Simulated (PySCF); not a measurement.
Question: What does the PBE0-D3(BJ)/def2-SVP structure of `C=C[C@H](CC(F)(F)F)C(=C)C` look like in three dimensions?

Answer: 
Z-matrix in Å and degrees, rows numbered from 1:
```
C 
C   1  1.3320
C   2  1.5073  1  125.03
C   3  1.5264  2  112.15  1  -123.24
C   4  1.5066  3  114.30  2    67.57
F   5  1.3388  4  110.36  3   171.49
F   5  1.3396  4  111.72  3    52.27
F   5  1.3355  4  112.90  3   -68.71
C   3  1.5205  2  109.11  1   110.69
C   9  1.3379  3  123.31  2   106.85
C   9  1.4985  3  114.63  2   -71.98
H   1  1.0928  2  121.61  3  -179.06
H   1  1.0947  2  121.27  3     1.78
H   2  1.0974  1  119.83  3   178.65
H   3  1.1041  2  107.72  1    -5.20
H   4  1.0999  3  109.80  2  -172.84
H   4  1.1007  3  111.68  2   -53.99
H  10  1.0932  9  120.77  3  -178.77
H  10  1.0921  9  122.74  3     1.26
H  11  1.1032  9  110.60  3   -61.78
H  11  1.0983  9  111.76  3   177.42
H  11  1.1019  9  110.78  3    56.16
```

The C–C distances run from 1.332 Å (C1=C2, drawn double) to 1.526 Å (C3–C4, drawn single), a spread of 0.194 Å. Of the pairs four or more bonds apart, C4···H19 is among the closest relative to their van der Waals radii: 2.57 Å, 89 % of the sum of Bondi's values.

Computed with PBE0-D3(BJ)/def2-SVP geometry optimisation, gas phase (PySCF).

Point group: C1 (no symmetry element, even within 0.4 Å). No PBE0-D3(BJ)/def2-SVP frequencies stand behind this structure, so it isn't proved a minimum. One conformer, not necessarily the lowest (C1–C2–C3–C4 -123°, C2–C3–C4–C5 68°, C2–C3–C9–C10 107°).

Rough CPU time on one thread of a shared machine: about 8 min. These figures are those of the optimisation.

Timing: the PBE0-D3(BJ)/def2-SVP geometry optimisation behind this (22 atoms in its input) needed 7.8 min of wall time on one thread (processor not recorded).
